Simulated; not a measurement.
Problem. The mean radii <r> (bohr) of the occupied orbitals of an atom or ion are listed with their occupations. Method: scalar-relativistic Kohn-Sham, r2SCAN, spin-unpolarised, spherical densities, finite nucleus; meta-GGA in the generalised Kohn-Sham scheme; Fermi nuclear charge, rms radius of each element as measured or else 0.836 A^(1/3) + 0.57 fm; computed with a radial shooting solver on a logarithmic mesh with Libxc functionals.

orbital  occ.      <r>
1s          2  0.01016
2s          2  0.04261
2p          6  0.04255
3s          2   0.1110
3p          6   0.1201
3d         10   0.1108
4s          2   0.2370
4p          6   0.2643
4d         10   0.2731
4f         14   0.2601
5s          2   0.4715
5p          6   0.5425
5d         10   0.6133
6s          2   0.9722
5f         14   0.7463
6p          4    1.212
6d          9    1.729
7s          1    2.413
7p          2    3.855

Name the element and its charge.

Solution. Z = 110, darmstadtium, charge 0: Ds in [Hg] 5f14 6p4 6d9 7s1 7p2. The 1s radius gives Z: for a bare nucleus <r> = (2 gamma + 1)/(2Z) with gamma = sqrt(1 - (Z/c)^2), 0.009967 bohr for Z = 110, and screening makes it slightly larger (0.01016 here). The occupations add up to 110, and the charge is Z minus that.

Time and hardware: the run behind this took 0.17 s of wall time on one thread (processor not recorded).
